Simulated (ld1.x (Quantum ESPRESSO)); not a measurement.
## Pseudopotential generation for silver: TM, PBE, non-relativistic.

| Quantity | Value |
| --- | --- |
| Element | silver |
| Generator | ld1.x (Quantum ESPRESSO) 7.5 |
| Type | norm-conserving Troullier–Martins (Kleinman–Bylander form) |
| Functional | PBE |
| Relativity | non-relativistic |
| Frozen core | [Ar] 3d10 |
| Valence charge | 19 |
| Reference configuration | 4s2 4p6 4d10 5s1 5p0 |
| Partial waves | 4p (bound): rc 1.05 bohr; 4d (bound): rc 1.05 bohr; 4s (bound): rc 1.65 bohr |
| Local potential | the s channel |
| Core correction | none |

Occupied shells without a wave of their own: 5s. They enter only through the test configuration that unscreens the potential.

Does the potential have ghost states?

No extra level below or beside the all-electron valence levels (p, d, s, f tested).

Tests: 4s2 4p6 4d10 5s0 5p0; 4s2 4p6 4d9 5s0 5p0; 4s2 4p6 4d8 5s0 5p0; 4s2 4p6 4d9 5s1 5p0; 4s2 4p5 4d10 5s1 5p0; 4s2 4p6 4d9 5s2 5p0; 4s1 4p6 4d10 5s1 5p0. Which has the largest error in its energy relative to the reference configuration, and how large is it?

4s2 4p6 4d8 5s0 5p0, with -6496 meV (all-electron minus pseudo) on +66.27 eV.

Cost: the calculation behind this needed 1 s of wall time on one thread (processor not recorded).
